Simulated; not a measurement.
Reactions of `F[SiH](F)C(F)(F)F`.

Program: an electronic-structure code. Geometries: PBE0-D4/def2-TZVP. ΔE: electronic, gas phase. CCSD(T)/CBS adds triple-zeta CCSD(T) − MP2 to the extrapolated MP2 energy (def2 sets, frozen cores). This one scheme is used for every species. Functionals use def2-TZVPP. B3LYP here is the variant with VWN-RPA as its local correlation; programs differ in this. Open shells (•) are unrestricted, without spin–orbit coupling. For Se outer-core shells are correlated without core-valence functions, which leaves a few kJ/mol of doubt a bond. Scalar relativity is left out up to krypton. One conformer a species, not always the lowest.

| reaction | CCSD(T)/CBS(def2) (kJ/mol) |
| --- | --- |
| `F[SiH](F)C(F)(F)F` + `N[SiH2]F` → `F[SiH2]N[SiH](F)F` + `FC(F)F` | -125 |
| `F[SiH](F)C(F)(F)F` → `F[C](F)F`• + `F[SiH]F`• | ? |
| `F[SiH](F)C(F)(F)F` → `FC(F)(F)F` + `F[SiH]` | 349 |
| `F[SiH](F)C(F)(F)F` + `C[SeH]` → `C[Se]C(F)(F)F` + `F[SiH2]F` | 9 |
| `F[SiH](F)C(F)(F)F` + HCl → `F[SiH](F)Cl` + `FC(F)F` | -148 |
| `F[SiH](F)C(F)(F)F` + `CO[SiH2]S` → `CO[SiH2]S[SiH](F)F` + `FC(F)F` | -117 |
| `F[SiH](F)C(F)(F)F` + `N[SiH](Cl)Cl` → `F[SiH](F)N[SiH](Cl)Cl` + `FC(F)F` | ? |
| `F[SiH](F)C(F)(F)F` + H₂Se → `F[SiH](F)[SeH]` + `FC(F)F` | ? |
| `F[SiH](F)C(F)(F)F` → `F[Si]F` + `FC(F)F` | 100 |
| `F[SiH](F)C(F)(F)F` → `F[SiH](F)F` + `F[C]F` | 43 |

(1) Fill in the missing values. (Estimate.)

Largest T1 diagnostic: 0.017, for `F[C]F`.

## Answers

(1) Computed: `F[SiH](F)C(F)(F)F` → `F[C](F)F`• + `F[SiH]F`•: +385.6 kJ/mol; `F[SiH](F)C(F)(F)F` + `N[SiH](Cl)Cl` → `F[SiH](F)N[SiH](Cl)Cl` + `FC(F)F`: -124.8 kJ/mol; `F[SiH](F)C(F)(F)F` + H₂Se → `F[SiH](F)[SeH]` + `FC(F)F`: -105.3 kJ/mol.

Wall times of runs on species here (2 to 13 atoms): PBE0-D4/def2-TZVPP single point (22 runs), 0.2 to 3.8 s each on 2 to 4 threads, plus one NVIDIA H100 GPU for 2 of the runs; PBE0-D4/def2-TZVP vibrational analysis (20 runs), 1.5 s to 2.6 min each on 2 to 4 threads, plus one NVIDIA H100 GPU for one of the runs. They ran on various AMD EPYC and Arm Neoverse processors (where recorded). Some hosts and some GPUs were shared, so the times are rough. The program was a development build.
